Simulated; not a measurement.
## Nudged elastic band run: C$_{4}$H$_{9}$AlS

input.yaml

```yaml
crystal:
  periodic: [false, false, false]
  atoms:
    - { symbol: C, position_ang: [0.866229, -1.059253, -1.319323] }
    - { symbol: C, position_ang: [0.28906, -1.0317, -0.105764] }
    - { symbol: C, position_ang: [0.85374, -1.625075, 1.154454] }
    - { symbol: S, position_ang: [-1.384898, -0.242543, 0.174399] }
    - { symbol: C, position_ang: [-1.32966, 1.357507, -0.960857] }
    - { symbol: Al, position_ang: [-0.685197, 2.237228, 0.706216] }
    - { symbol: H, position_ang: [0.407376, -0.630241, -2.212833] }
    - { symbol: H, position_ang: [1.845565, -1.530234, -1.446986] }
    - { symbol: H, position_ang: [1.775283, -2.188623, 0.934148] }
    - { symbol: H, position_ang: [1.090363, -0.833079, 1.88771] }
    - { symbol: H, position_ang: [0.135438, -2.312621, 1.635687] }
    - { symbol: H, position_ang: [-0.653912, 1.174237, -1.806265] }
    - { symbol: H, position_ang: [-2.360524, 1.516095, -1.3075] }
    - { symbol: H, position_ang: [0.901011, 2.189507, 1.013658] }
    - { symbol: H, position_ang: [-1.771676, 2.928095, 1.682556] }
basis:
  gaussian: { orbitals: "6-31G" }
hamiltonian:
  xc: pbe
  dispersion: d4
neb:
  order_check: false
  images: 5
  f_tol: 0.05
  max_iterations: 60
  final_atoms:
    - { symbol: C, position_ang: [0.75543165, -1.45929882, -1.34518458] }
    - { symbol: C, position_ang: [0.27381898, -1.07092286, 0.02472997] }
    - { symbol: C, position_ang: [0.88568618, -1.34938866, 1.1897394] }
    - { symbol: S, position_ang: [-1.38272108, -0.20210242, 0.05051132] }
    - { symbol: C, position_ang: [-0.89387677, 1.56749148, -0.68484568] }
    - { symbol: Al, position_ang: [-0.97943836, 2.11558112, 1.22651388] }
    - { symbol: H, position_ang: [0.05182125, -2.15927892, -1.83033813] }
    - { symbol: H, position_ang: [1.74564171, -1.94024279, -1.2830424] }
    - { symbol: H, position_ang: [1.82649195, -1.90997892, 1.19938803] }
    - { symbol: H, position_ang: [0.84296219, -0.58033072, -2.00945541] }
    - { symbol: H, position_ang: [0.48041993, -1.03295414, 2.15286312] }
    - { symbol: H, position_ang: [0.0820319, 1.47096036, -1.18380143] }
    - { symbol: H, position_ang: [-1.68115952, 1.84414253, -1.39944135] }
    - { symbol: H, position_ang: [0.36801499, 2.01881909, 2.11469799] }
    - { symbol: H, position_ang: [-2.39692701, 2.63680369, 1.80696526] }
  initial_path:
    images:
      - { positions_ang: [[0.866229, -1.059253, -1.319323], [0.28906, -1.0317, -0.105764], [0.85374, -1.625075, 1.154454], [-1.384898, -0.242543, 0.174399], [-1.32966, 1.357507, -0.960857], [-0.685197, 2.237228, 0.706216], [0.407376, -0.630241, -2.212833], [1.845565, -1.530234, -1.446986], [1.775283, -2.188623, 0.934148], [1.090363, -0.833079, 1.88771], [0.135438, -2.312621, 1.635687], [-0.653912, 1.174237, -1.806265], [-2.360524, 1.516095, -1.3075], [0.901011, 2.189507, 1.013658], [-1.771676, 2.928095, 1.682556]] }
      - { positions_ang: [[0.87881752, -1.19939877, -1.36158768], [0.273329, -1.06724732, -0.17297361], [0.88620908, -1.49883501, 1.09651554], [-1.39422205, -0.37174166, 0.00922129], [-1.27154201, 1.2799752, -0.84457229], [-0.73700827, 2.18787234, 0.849491], [0.38703302, -0.87509671, -2.27382971], [1.87496626, -1.59695982, -1.45769649], [1.64104135, -2.21379153, 1.01125315], [1.11389659, -0.6257955, 1.29449435], [0.19032407, -1.87973444, 1.71248481], [-0.5273695, 1.2123882, -1.62388735], [-2.2745821, 1.54887224, -1.23108756], [0.72644754, 2.02016935, 1.36613362], [-1.7891425, 3.02862342, 1.65534095]] }
      - { positions_ang: [[0.89140605, -1.33954453, -1.40385237], [0.257598, -1.10279465, -0.24018323], [0.91867817, -1.37259502, 1.03857707], [-1.40354609, -0.50094031, -0.15595642], [-1.21342402, 1.20244341, -0.72828759], [-0.78881954, 2.13851669, 0.992766], [0.36669003, -1.11995242, -2.33482643], [1.90436753, -1.66368565, -1.46840698], [1.50679969, -2.23896006, 1.0883583], [1.13743017, -0.418512, 0.7012787], [0.24521014, -1.44684789, 1.78928262], [-0.40082699, 1.25053939, -1.4415097], [-2.18864021, 1.58164949, -1.15467512], [0.55188408, 1.85083171, 1.71860923], [-1.80660901, 3.12915184, 1.6281259]] }
      - { positions_ang: [[0.90399457, -1.4796903, -1.44611705], [0.241867, -1.13834197, -0.30739284], [0.95114725, -1.24635502, 0.98063861], [-1.41287014, -0.63013897, -0.32113413], [-1.15530603, 1.12491161, -0.61200288], [-0.84063081, 2.08916103, 1.136041], [0.34634705, -1.36480813, -2.39582314], [1.93376879, -1.73041147, -1.47911747], [1.37255804, -2.26412858, 1.16546344], [1.16096376, -0.2112285, 0.10806305], [0.30009621, -1.01396133, 1.86608043], [-0.27428449, 1.28869059, -1.25913205], [-2.10269831, 1.61442673, -1.07826268], [0.37732061, 1.68149406, 2.07108485], [-1.82407551, 3.22968025, 1.60091085]] }
      - { positions_ang: [[0.8544736, -1.47289314, -1.41247289], [0.25251766, -1.11586893, -0.19668524], [0.92932689, -1.28069957, 1.05033887], [-1.40282045, -0.48746012, -0.19725231], [-1.06816294, 1.27243823, -0.63628381], [-0.88689999, 2.09796773, 1.16619863], [0.24817178, -1.62963173, -2.20732814], [1.87105976, -1.80035524, -1.41375911], [1.52386934, -2.1460787, 1.17677164], [1.05496324, -0.33426258, -0.59777644], [0.36020412, -1.02029227, 1.96167466], [-0.15551236, 1.34944718, -1.23402184], [-1.96218538, 1.69099866, -1.18532223], [0.37421874, 1.79393573, 2.08562256], [-2.01502601, 3.03205473, 1.66959566]] }
      - { positions_ang: [[0.80495263, -1.46609598, -1.37882874], [0.26316832, -1.0933959, -0.08597763], [0.90750653, -1.31504412, 1.12003914], [-1.39277077, -0.34478127, -0.0733705], [-0.98101985, 1.41996486, -0.66056475], [-0.93316917, 2.10677443, 1.19635625], [0.14999651, -1.89445532, -2.01883313], [1.80835074, -1.87029902, -1.34840075], [1.67518065, -2.02802881, 1.18807984], [0.94896271, -0.45729665, -1.30361592], [0.42031203, -1.0266232, 2.05726889], [-0.03674023, 1.41020377, -1.20891164], [-1.82167245, 1.76757059, -1.29238179], [0.37111687, 1.90637741, 2.10016028], [-2.20597651, 2.83442921, 1.73828046]] }
      - { positions_ang: [[0.75543165, -1.45929882, -1.34518458], [0.27381898, -1.07092286, 0.02472997], [0.88568618, -1.34938866, 1.1897394], [-1.38272108, -0.20210242, 0.05051132], [-0.89387677, 1.56749148, -0.68484568], [-0.97943836, 2.11558112, 1.22651388], [0.05182125, -2.15927892, -1.83033813], [1.74564171, -1.94024279, -1.2830424], [1.82649195, -1.90997892, 1.19938803], [0.84296219, -0.58033072, -2.00945541], [0.48041993, -1.03295414, 2.15286312], [0.0820319, 1.47096036, -1.18380143], [-1.68115952, 1.84414253, -1.39944135], [0.36801499, 2.01881909, 2.11469799], [-2.39692701, 2.63680369, 1.80696526]] }
```

Run as:

```bash
$ dft run input.yaml --threads 1 --pin off --max-ram 2048MiB --backend cpu --events-out ev --progress --plain --runs-dir out
```

Output, in part (warnings, iteration lines, the closing report on the highest movable image, with atoms numbered from 0):

```
NEB end point (image 0): max|allowed force component| = 1.111e-2 eV/Å (the criterion of neb.relax_end_points is 1.000e-2)
NEB end point (image 6): max|allowed force component| = 1.826e-2 eV/Å (the criterion of neb.relax_end_points is 1.000e-2)
NEB iter   1: max|band force component| = 9.161e0 eV/Å  barrier→ = 4.6200 eV  barrier← = 4.6085 eV  Δτ_max = 0.1972 Å  (185 SCF iters)
NEB iter   2: max|band force component| = 3.300e0 eV/Å  barrier→ = 3.4731 eV  barrier← = 3.4615 eV  Δτ_max = 0.1997 Å  (144 SCF iters)
NEB iter   3: max|band force component| = 2.141e0 eV/Å  barrier→ = 2.5266 eV  barrier← = 2.5151 eV  Δτ_max = 0.2000 Å  (150 SCF iters)
NEB iter   4: max|band force component| = 3.316e0 eV/Å  barrier→ = 1.7813 eV  barrier← = 1.7698 eV  Δτ_max = 0.1002 Å  (145 SCF iters)
NEB iter   5: max|band force component| = 1.853e0 eV/Å  barrier→ = 1.5078 eV  barrier← = 1.4963 eV  Δτ_max = 0.1003 Å  (139 SCF iters)
NEB iter   6: max|band force component| = 7.027e-1 eV/Å  barrier→ = 1.3002 eV  barrier← = 1.2886 eV  Δτ_max = 0.1983 Å  (143 SCF iters)
NEB iter   7: max|band force component| = 2.924e0 eV/Å  barrier→ = 1.1659 eV  barrier← = 1.1544 eV  CI = image 4  Δτ_max = 0.1983 Å  (138 SCF iters)
NEB iter   8: max|band force component| = 3.624e0 eV/Å  barrier→ = 1.2600 eV  barrier← = 1.2484 eV  CI = image 4  Δτ_max = 0.1987 Å  (140 SCF iters)
NEB iter   9: max|band force component| = 4.079e0 eV/Å  barrier→ = 1.3776 eV  barrier← = 1.3661 eV  CI = image 4  Δτ_max = 0.2000 Å  (139 SCF iters)
NEB iter  10: max|band force component| = 4.405e0 eV/Å  barrier→ = 1.6704 eV  barrier← = 1.6589 eV  CI = image 4  Δτ_max = 0.2000 Å  (131 SCF iters)
NEB iter  11: max|band force component| = 4.610e0 eV/Å  barrier→ = 2.6503 eV  barrier← = 2.6388 eV  CI = image 4  Δτ_max = 0.1995 Å  (132 SCF iters)
NEB iter  12: max|band force component| = 4.214e0 eV/Å  barrier→ = 3.7262 eV  barrier← = 3.7147 eV  CI = image 4  Δτ_max = 0.1948 Å  (132 SCF iters)
NEB iter  13: max|band force component| = 3.659e0 eV/Å  barrier→ = 4.4708 eV  barrier← = 4.4593 eV  CI = image 4  Δτ_max = 0.2000 Å  (136 SCF iters)
NEB iter  14: max|band force component| = 1.158e0 eV/Å  barrier→ = 4.9681 eV  barrier← = 4.9566 eV  CI = image 4  Δτ_max = 0.1978 Å  (149 SCF iters)
NEB iter  15: max|band force component| = 1.551e0 eV/Å  barrier→ = 4.7412 eV  barrier← = 4.7296 eV  CI = image 4  Δτ_max = 0.1002 Å  (144 SCF iters)
NEB iter  16: max|band force component| = 9.735e-1 eV/Å  barrier→ = 4.6344 eV  barrier← = 4.6229 eV  CI = image 4  Δτ_max = 0.1000 Å  (141 SCF iters)
NEB iter  17: max|band force component| = 8.148e-1 eV/Å  barrier→ = 4.5553 eV  barrier← = 4.5438 eV  CI = image 4  Δτ_max = 0.1989 Å  (141 SCF iters)
NEB iter  18: max|band force component| = 7.250e-1 eV/Å  barrier→ = 4.4067 eV  barrier← = 4.3952 eV  CI = image 4  Δτ_max = 0.1986 Å  (140 SCF iters)
NEB iter  19: max|band force component| = 6.512e-1 eV/Å  barrier→ = 4.2686 eV  barrier← = 4.2570 eV  CI = image 4  Δτ_max = 0.1981 Å  (141 SCF iters)
NEB iter  20: max|band force component| = 7.024e-1 eV/Å  barrier→ = 4.1352 eV  barrier← = 4.1237 eV  CI = image 4  Δτ_max = 0.2000 Å  (136 SCF iters)
NEB iter  21: max|band force component| = 7.573e-1 eV/Å  barrier→ = 4.0076 eV  barrier← = 3.9961 eV  CI = image 4  Δτ_max = 0.2000 Å  (135 SCF iters)
NEB iter  22: max|band force component| = 6.776e-1 eV/Å  barrier→ = 3.9056 eV  barrier← = 3.8941 eV  CI = image 4  Δτ_max = 0.1993 Å  (136 SCF iters)
NEB iter  23: max|band force component| = 5.737e-1 eV/Å  barrier→ = 3.8108 eV  barrier← = 3.7992 eV  CI = image 4  Δτ_max = 0.1874 Å  (140 SCF iters)
NEB iter  24: max|band force component| = 5.292e-1 eV/Å  barrier→ = 3.7663 eV  barrier← = 3.7548 eV  CI = image 4  Δτ_max = 0.1545 Å  (137 SCF iters)
NEB iter  25: max|band force component| = 2.093e-1 eV/Å  barrier→ = 3.7390 eV  barrier← = 3.7275 eV  CI = image 4  Δτ_max = 0.2000 Å  (136 SCF iters)
NEB iter  26: max|band force component| = 2.454e-1 eV/Å  barrier→ = 3.7142 eV  barrier← = 3.7026 eV  CI = image 4  Δτ_max = 0.1006 Å  (138 SCF iters)
NEB iter  27: max|band force component| = 1.890e-1 eV/Å  barrier→ = 3.6957 eV  barrier← = 3.6842 eV  CI = image 4  Δτ_max = 0.1000 Å  (132 SCF iters)
NEB iter  28: max|band force component| = 1.825e-1 eV/Å  barrier→ = 3.6768 eV  barrier← = 3.6652 eV  CI = image 4  Δτ_max = 0.0994 Å  (137 SCF iters)
NEB iter  29: max|band force component| = 2.180e-1 eV/Å  barrier→ = 3.6581 eV  barrier← = 3.6466 eV  CI = image 4  Δτ_max = 0.0994 Å  (138 SCF iters)
NEB iter  30: max|band force component| = 2.500e-1 eV/Å  barrier→ = 3.6392 eV  barrier← = 3.6276 eV  CI = image 4  Δτ_max = 0.0993 Å  (139 SCF iters)
NEB iter  31: max|band force component| = 2.860e-1 eV/Å  barrier→ = 3.6189 eV  barrier← = 3.6074 eV  CI = image 4  Δτ_max = 0.0994 Å  (136 SCF iters)
NEB iter  32: max|band force component| = 3.106e-1 eV/Å  barrier→ = 3.5975 eV  barrier← = 3.5860 eV  CI = image 4  Δτ_max = 0.1971 Å  (136 SCF iters)
NEB iter  33: max|band force component| = 3.612e-1 eV/Å  barrier→ = 3.5583 eV  barrier← = 3.5467 eV  CI = image 4  Δτ_max = 0.1977 Å  (136 SCF iters)
NEB iter  34: max|band force component| = 4.620e-1 eV/Å  barrier→ = 3.5249 eV  barrier← = 3.5134 eV  CI = image 4  Δτ_max = 0.0988 Å  (135 SCF iters)
NEB iter  35: max|band force component| = 4.695e-1 eV/Å  barrier→ = 3.4948 eV  barrier← = 3.4833 eV  CI = image 4  Δτ_max = 0.0993 Å  (132 SCF iters)
NEB iter  36: max|band force component| = 5.330e-1 eV/Å  barrier→ = 3.5321 eV  barrier← = 3.5206 eV  CI = image 4  Δτ_max = 0.0501 Å  (138 SCF iters)
NEB iter  37: max|band force component| = 5.289e-1 eV/Å  barrier→ = 3.4994 eV  barrier← = 3.4879 eV  CI = image 4  Δτ_max = 0.0999 Å  (131 SCF iters)
NEB iter  38: max|band force component| = 3.765e-1 eV/Å  barrier→ = 3.5422 eV  barrier← = 3.5307 eV  CI = image 4  Δτ_max = 0.0994 Å  (142 SCF iters)
NEB iter  39: max|band force component| = 4.516e-1 eV/Å  barrier→ = 3.5470 eV  barrier← = 3.5355 eV  CI = image 4  Δτ_max = 0.1007 Å  (143 SCF iters)
NEB iter  40: max|band force component| = 2.312e-1 eV/Å  barrier→ = 3.5382 eV  barrier← = 3.5267 eV  CI = image 4  Δτ_max = 0.0208 Å  (142 SCF iters)
NEB iter  41: max|band force component| = 2.206e-1 eV/Å  barrier→ = 3.5365 eV  barrier← = 3.5250 eV  CI = image 4  Δτ_max = 0.0243 Å  (130 SCF iters)
NEB iter  42: max|band force component| = 8.520e-2 eV/Å  barrier→ = 3.5353 eV  barrier← = 3.5238 eV  CI = image 4  Δτ_max = 0.0179 Å  (127 SCF iters)
NEB iter  43: max|band force component| = 7.664e-2 eV/Å  barrier→ = 3.5350 eV  barrier← = 3.5235 eV  CI = image 4  Δτ_max = 0.0090 Å  (135 SCF iters)
NEB iter  44: max|band force component| = 4.276e-2 eV/Å  barrier→ = 3.5347 eV  barrier← = 3.5232 eV  CI = image 4  Δτ_max = 0.0000 Å  (248 SCF iters)
Total energy: -21705.58132151 eV, -797.6654009942 hartree
Atom 0 at     0.947913    -1.041679    -1.310341 Å, force    -0.012334    -0.002061     0.009230 eV/Å
Atom 1 at     0.380818    -1.062035     0.031837 Å, force     0.041722    -0.009167    -0.017320 eV/Å
Atom 2 at     0.771495    -1.857044     1.128292 Å, force    -0.010593     0.005582    -0.007136 eV/Å
Atom 3 at    -1.454886    -0.372384     0.191459 Å, force    -0.024379     0.020682     0.005674 eV/Å
Atom 4 at    -1.295008     1.297191    -0.830984 Å, force    -0.014841    -0.000533     0.003946 eV/Å
Atom 5 at    -0.793619     2.059449     0.926427 Å, force    -0.003444    -0.004857    -0.003741 eV/Å
Atom 6 at     0.335506    -0.945605    -2.208898 Å, force     0.002568    -0.004817    -0.005224 eV/Å
Atom 7 at     2.032392    -1.129945    -1.410759 Å, force     0.001995     0.004079    -0.000921 eV/Å
Atom 8 at     1.411654    -2.728689     0.975163 Å, force     0.002220    -0.004243     0.002781 eV/Å
Atom 9 at     0.963761    -0.032657     0.088102 Å, force    -0.004199     0.003787     0.008836 eV/Å
Atom 10 at     0.594684    -1.505297     2.146445 Å, force     0.005029    -0.004735     0.006531 eV/Å
Atom 11 at    -0.544667     1.149543    -1.623430 Å, force     0.007541    -0.000251     0.000808 eV/Å
Atom 12 at    -2.286088     1.488914    -1.264440 Å, force     0.003648    -0.002551    -0.003802 eV/Å
Atom 13 at     0.769679     1.821549     1.310279 Å, force     0.002995    -0.001663    -0.000569 eV/Å
Atom 14 at    -1.855436     2.807990     1.880147 Å, force     0.002071     0.000748     0.000909 eV/Å
Dipole moment:     0.349700    -0.032584    -0.374919 e Å
```

The forces met the threshold. Neighbouring images differ by up to 3.5 eV, so the band resolves the path poorly. A vibrational analysis at the climbing image gives one clearly imaginary mode, 807i cm⁻¹: a first-order saddle point. The orbitals stay closed-shell, which can raise the energy where a bond breaks towards radicals; this wasn't checked here. Limits of this set-up: no polarisation functions.

Final band (atoms are numbered from 1 in the order of the input):

| image | path coordinate (Å) | energy (eV) | C3–H10 (Å) | C1–H10 (Å) |
| --- | --- | --- | --- | --- |
| 0 | 0.00 | 0.00 | 1.10 | 3.22 |
| 1 | 0.86 | 0.02 | 1.11 | 3.14 |
| 2 | 1.72 | 0.18 | 1.10 | 2.78 |
| 3 | 2.57 | 2.51 | 1.30 | 2.10 |
| 4 | 3.43 | 3.53 | 2.11 | 1.72 |
| 5 | 5.43 | 0.03 | 3.22 | 1.11 |
| 6 | 7.43 | 0.01 | 3.29 | 1.11 |

The run took 7.7 min on 1 thread of AMD EPYC 9R45 96-Core Processor (Zen 5), on a shared host, peak memory 0.18 GiB.
